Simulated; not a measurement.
The zinc ion Zn2+, configuration [Ne] 3s2 3p5.5 3d10 4p0.5 (fractional occupations, a model configuration). Method: Dirac Kohn-Sham, Wu-Cohen GGA, spin-unpolarised, spherical densities, finite nucleus; open shells fill j = l - 1/2 first; Fermi nuclear charge, rms radius 3.9283 fm; computed with a radial shooting solver on a logarithmic mesh with Libxc functionals.

Radial electron density D(r) = 4 pi r^2 rho(r):

```
   r/bohr * D(r) (the largest magnitude, 41.6, reaches the edge; | marks zero)
 0.002894 | *
 0.003799 |   *
 0.004987 |     *
 0.006545 |         *
 0.008591 |              *
  0.01128 |                    *
   0.0148 |                            *
  0.01943 |                                     *
   0.0255 |                                            *
  0.03347 |                                               *
  0.04394 |                                              *
  0.05767 |                                         *
   0.0757 |                                      *
  0.09936 |                                          *
   0.1294 |                                                   *
   0.1698 |                                                      *
   0.2229 |                                            *
   0.2926 |                             *
    0.384 |                         *
   0.5041 |                              *
   0.6617 |                             *
   0.8685 |                   *
     1.14 |         *
    1.496 |   *
    1.964 |*
    2.578 *
    3.384 *
    4.441 *
     5.83 *
    7.652 *
```

D(r) has 3 maxima, at r = 0.0351, 0.159, 0.568 bohr, and minima at 0.0757, 0.360 bohr, inside which lie 2.12, 10.94 electrons.

The run behind this took 0.13 s on one thread (processor not recorded).
